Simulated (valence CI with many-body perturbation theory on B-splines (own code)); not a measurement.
## Fl83+: E2, M1 decay

Method: relativistic CI+MBPT: three valence electrons over a frozen Dirac-Fock core [Ar] 3d10, a basis of 11 s, 11 p, 9 d, 7 f, 5 g, 2 h, 1 i functions for each j, with the one-electron correlation potential Σ1, the two-electron term Σ2, the three-electron term Σ3, Breit, model QED; selected CI, second order for the rest (own B-spline code, finite nucleus).

No measured spectrum was set against this ion. As an estimate, large intervals hold to a few tenths of a per cent, small ones and those within an open d or f shell to about a per cent. The start configuration was taken from a lighter ion of the sequence.

Lines 1 to 16 of 16 in falling wavelength, among levels below 226.80 Ry, chosen from the decays that carry over 1 % of a level's rate. Wavelengths and rates use the calculated energies. Electric multipoles are in the length gauge, E1 and E2 with the static RPA response of the core. Weak lines are less certain than strong ones. Lines between different terms over intervals too small for the method are left out, as are lines whose strength nearly cancels.

Levels are named by their leading jj configuration (3d3/2^4 stands for four electrons in 3d with j = 3/2), which in mixed levels can hold well under half, so a name can repeat and another be missing. Letters in brackets count levels of one name in rising energy.

| λ vac (Å) | Upper | Lower | Type | A (s⁻¹) | Branch % |
| --- | --- | --- | --- | --- | --- |
| 12.02 | (4s 4p3/2 4d5/2) J=9/2 | (4s 4p1/2 4d5/2) J=5/2 [b] | E2 | 1.47e+08 | 1.6 |
| 11.90 | (4s 4p3/2 4d5/2) J=9/2 | (4s 4p1/2 4d5/2) J=7/2 | M1 | 4.66e+09 | 49.9 |
| 11.90 | (4s 4p3/2 4d5/2) J=9/2 | (4s 4p1/2 4d5/2) J=7/2 | E2 | 7.70e+08 | 8.2 |
| 11.74 | (4s 4p3/2 4d5/2) J=9/2 | (4s 4p1/2 4d5/2) J=5/2 [a] | E2 | 1.48e+09 | 15.8 |
| 11.66 | (4s 4p1/2 4p3/2) J=5/2 | (4s 4p1/2^2) J=1/2 | E2 | 2.01e+09 | 3.7 |
| 11.54 | (4s^2 4p3/2) J=3/2 | (4s^2 4p1/2) J=1/2 | M1 | 4.73e+09 | 29.7 |
| 11.54 | (4s^2 4p3/2) J=3/2 | (4s^2 4p1/2) J=1/2 | E2 | 2.56e+09 | 16.1 |
| 7.851 | (4s 4p1/2 4d3/2) J=5/2 | (4s^2 4p1/2) J=1/2 | E2 | 1.36e+10 | 9.2 |
| 7.783 | (4p1/2^2 4d3/2) J=3/2 | (4s 4p1/2^2) J=1/2 | E2 | 2.14e+10 | 4.8 |
| 6.926 | (4s 4p1/2 4d5/2) J=5/2 [b] | (4s^2 4p1/2) J=1/2 | E2 | 3.73e+10 | 1.5 |
| 6.917 | (4s 4p1/2 4d5/2) J=3/2 | (4s^2 4p1/2) J=1/2 | E2 | 4.52e+10 | 1.2 |
| 6.910 | (4p1/2^2 4d5/2) J=5/2 | (4s 4p1/2^2) J=1/2 | E2 | 3.00e+10 | 1.2 |
| 6.891 | (4s 4p3/2 4d5/2) J=1/2 | (4s^2 4p3/2) J=3/2 | E2 | 4.40e+10 | 1.1 |
| 6.579 | (4s 4p1/2 4f5/2) J=5/2 [b] | (4s 4p1/2^2) J=1/2 | E2 | 3.77e+10 | 2.2 |
| 6.577 | (4s 4p1/2 4f5/2) J=3/2 | (4s 4p1/2^2) J=1/2 | E2 | 3.68e+10 | 1.8 |
| 6.560 | (4s^2 4f5/2) J=5/2 | (4s^2 4p1/2) J=1/2 | E2 | 3.66e+10 | 2.2 |

Run time: the run behind this took 83 s (wall time) on one thread of Intel Xeon 6975P-C (Granite Rapids). The host was shared, so the time is rough.
